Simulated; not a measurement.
Two structures of C₂H₈GaN, closed shell, reached by relaxing down either side of one saddle point (PBE0-D4/def2-TZVP). Energies are electronic, without zero-point energy. Computed with an electronic-structure code (basis: def2-TZVPP and def2-QZVPP); correlated methods freeze the cores. Filled d shells of the heavier atoms are correlated. The def2 sets are not built for correlating such inner shells, so the correlated values are less sure here. Extrapolation: Hartree–Fock as exp(−7.88 √X), correlation as X^−2.97. First:

```csv
atom,x (Å),y (Å),z (Å)
Ga1,-1.0068,-0.3916,0.7335
C2,0.5759,0.7679,0.5138
C3,1.6993,0.1040,-0.2836
N4,-2.1181,-0.5591,-0.6990
H5,-1.9907,-0.0822,-1.5755
H6,-1.4138,-1.2297,1.9941
H7,0.2541,1.6859,0.0115
H8,0.9404,1.0666,1.5004
H9,2.0690,-0.7999,0.2089
H10,2.5560,0.7735,-0.4083
H11,1.3689,-0.1888,-1.2838
H12,-2.9343,-1.1465,-0.7123
```

Second:

```
12
angstrom
Ga -1.7085 -1.1876 0.9254
C 0.4879 1.0939 -0.0471
C 1.5786 0.0894 -0.3766
N -2.4748 -0.8945 -0.5607
H -0.4457 0.8580 -0.5672
H -0.8194 -1.2079 2.1705
H 0.7747 2.1046 -0.3466
H 0.2890 1.1321 1.0295
H 1.3046 -0.9256 -0.0735
H 2.5171 0.3354 0.1256
H 1.7727 0.0585 -1.4507
H -3.2765 -1.4562 -0.8289
```

Q: Which bonds change from the first to the second?

A: C₂H₈GaN ([CH3][CH2][GaH][NH2]) → GaNH₂ ([NH][GaH]) + C₂H₆ (CC); bonds formed: C2–H5; bonds broken: Ga1–C2, N4–H5.

Q: Give the saddle point's structure and its height above each. (Judge from chemistry; the value comes from the calculation.)

A: Computed: 76.34 kcal/mol above the first and 28.63 kcal/mol above the second (CCSD(T) at an estimated basis limit (MP2 extrapolated from triple and quadruple zeta, plus CCSD(T) − MP2 in triple zeta)).
```xyz
12
angstrom
Ga -1.2393 -0.7599 0.9044
C 0.2563 0.7357 0.1199
C 1.5231 0.0427 -0.3634
N -1.9954 -0.4759 -0.6545
H -0.8562 0.3092 -0.5432
H -0.8767 -1.2867 2.3113
H 0.1133 1.7015 -0.3812
H 0.3432 1.0328 1.1783
H 1.7370 -0.8656 0.2087
H 2.4079 0.6817 -0.2892
H 1.4178 -0.2612 -1.4077
H -2.8311 -0.8540 -1.0837
```

The T1 diagnostic stays at or below 0.021. The start structure is not quite a true minimum (one mode of 35i cm⁻¹).

Labels in which every atom is bracketed show which atoms are joined, not bond orders.

For scale, one of the runs: CCSD(T)/def2-TZVPP, 253 basis functions, launched by `dft run in.yaml --threads 8 --pin off --events-out ev --progress --plain --max-ram 19148MiB`. Hardware: 8 CPU threads of an Intel Xeon Platinum 8259CL, shared host. Wall time 87 s; peak host memory 5.7 GiB.
